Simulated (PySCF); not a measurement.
**Structure from 2D NMR**

Compound of formula C₆H₁₃AlO. Correlations simulated from computed shifts and the bond graph:

HSQC (one-bond C–H):
```tsv
δH	δC
4.12	63.0
2.28	26.2
1.92	26.2
1.87	27.4
1.68	27.4
1.34	23.7
0.98	18.7
```

COSY cross peaks (H two or three bonds apart, from the bond graph; peaks can be absent where the dihedral angle is near 90°):
```tsv
δH	δH
4.93	0.98
4.12	1.34
2.28	1.92
2.28	1.87
2.28	1.68
2.28	0.98
1.92	1.87
1.92	1.68
1.92	0.98
1.87	1.68
```

HMBC (two and three bonds, from the bond graph):
```tsv
δH	δC
4.93	63.0, 26.2, 18.7
4.12	23.7
2.28	27.4, 26.2, 18.7
1.92	27.4, 26.2, 18.7
1.87	26.2, 18.7
1.68	26.2, 18.7
1.34	63.0
0.98	27.4, 26.2
```

[PySCF: geometry: PBE0-D3(BJ)/def2-SVP; shieldings: GIAO PBE0/pcSseg-1; non-relativistic; fast rotation and ring inversion assumed for equivalent nuclei; one conformer; gas phase]

Shifts are taken against calculated references (same method and geometry level): 1H (σ = 31.27 ppm), 13C (σ = 184.41 ppm) vs TMS.

Exchangeable hydrogens are left out of these lists.

Work out the connectivity.

Results:

`[AlH]([O]CC)[CH]1CCC1`.

Atoms are numbered as in `[CH3:1][CH2:2][O:3][AlH:4][CH:5]1[CH2:6][CH2:7][CH2:8]1`; H(Xn) means a hydrogen on atom n. Ha(C6), Ha(C7), Ha(C8) are cis to Al4 on the ring; Hb(C6), Hb(C7), Hb(C8) are trans to Al4 on the ring.

1. δC 63.0 is C2, an sp3 CH2 bonded to O (δH 4.12).
2. δC 27.4 is C7, an sp3 CH2 in a ring (δH 1.68, 1.87).
3. δC 26.2 is C6/C8, an sp3 CH2 in a ring (δH 1.92, 2.28).
4. δC 23.7 is C1, a methyl carbon (δH 1.34).
5. δC 18.7 is C5, an sp3 CH bonded to Al (δH 0.98).
6. COSY links 4.93–0.98, 4.12–1.34, 2.28–1.92, 2.28–1.87, 2.28–1.68, 2.28–0.98.

The shifts were computed for this structure.

Hydrides on Al or Ga are broadened by the quadrupolar metal nucleus. Shifts are as computed. Against solution values, carbons near 30 ppm lie about +2 ppm off and those near 130 ppm about +5 ppm. Of 1211 compounds with measured shifts, 218 miss one by over three times the rms of a fit or turn the order of signals round; such compounds aren't used in these exercises.

Timing: the PBE0/pcSseg-1 NMR shielding run behind this (21 atoms in its input) took 38 s of wall time on one thread (processor not recorded).
